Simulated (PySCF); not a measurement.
**Checking a proposed structure**

A compound C₅H₈O₂ gives the data below (simulated from a calculation) and was assigned the structure `COC(=O)C1CC1`.

¹³C{¹H} NMR (computed): δ 206.5 (C, 2C), 64.1 (CH2), 30.6 (CH3, 2C).

¹H NMR (500 MHz, computed): δ 3.57 (s, 2H), 2.18 (s, 6H).

Level of theory: J couplings at B3LYP/pcJ-1 (without the spin–dipole term), geometry: PBE0-D3(BJ)/def2-SVP, σ from GIAO-B97-2/pcSseg-2, in PySCF 2.14.0 with density-fitted response routines (non-relativistic, one averaged value for each set of equivalent atoms, single conformer, no solvent).

δ = σ(ref) − σ, references computed at the same level: TMS for ¹H (σref 31.36), ¹³C (σref 183.46).

Question: Compare with the shifts computed for the proposed structure, pairing carbons in order of shift.

Answer: Atom-mapped SMILES (the numbers label the heavy atoms): `[CH3:1][O:2][C:3](=[O:4])[CH:5]1[CH2:6][CH2:7]1`; H(Xn) means a hydrogen on atom n.

```csv
atom,computed for proposal,given list,difference
C3,181.6,206.5,-24.9
C1,53.6,206.5,-152.9
C5,14.4,64.1,-49.7
C6,11.2,30.6,-19.4
C7,11.2,30.6,-19.4
```

The rms difference is 73.8 ppm and the largest -152.9 ppm at C1 (methyl carbon bonded to O). The proposal also would give 4 carbon signals, not 3. The carbon types in order of shift don't match either: C, CH3, CH, CH2, CH2 for the proposal against C, C, CH2, CH3, CH3 in the data. The proposal doesn't fit.

Question: Which isomer fits?

Answer: 2,4-pentanedione.

Carbon types of the structure: 2 × C, 1 × CH2, 2 × CH3, which accounts for all hydrogens. δC 206.5: ketone carbonyl carbon; the double bond to the heteroatom, with no lone-pair donor beside it, deshields it most. δC 64.1: sp3 CH2 α to a carbonyl. δC 30.6: methyl carbon α to a carbonyl; α to the electron-withdrawing carbonyl group. δH 2.18: hydrogen on a methyl carbon α to a carbonyl; α to C=O.

The shifts were computed for this structure.

Shifts are as computed. Against solution values, carbons near 30 ppm lie about +4 ppm off and those near 130 ppm about +7 ppm. Of 1211 compounds with measured shifts, 218 miss one by over three times the rms of a fit or turn the order of signals round; such compounds aren't used in these exercises.

Wall time of the runs with 15 atoms in the input: B3LYP/pcJ-1 indirect spin-spin coupling, 31 s; B97-2/pcSseg-2 NMR shielding (2 runs), 45 to 65 s each. They ran on one thread (processor not recorded). Each time covers all that its run computed.
